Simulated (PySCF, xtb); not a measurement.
B(Cl)2(NCO) (CBCl2NO), SMILES O=C=NB(Cl)Cl.

GFN2-xTB (xtb 6.7.1) at its own geometry gives an orbital gap of 4.14 eV and a dipole moment of 0.27 D.

Coordinates come from a PBE-D3(BJ)/def2-SVP optimisation. This is a generated structure with no PubChem entry under its InChIKey; it may be hypothetical. Other conformers were not sampled.

### Question
What does CAM-B3LYP/def2-TZVP run with PySCF give? (Estimate from the structure and the level; the computed values follow.)

### Answer
gap 9.44 eV (levels -10.37 and -0.93 eV), dipole 0.33 D.
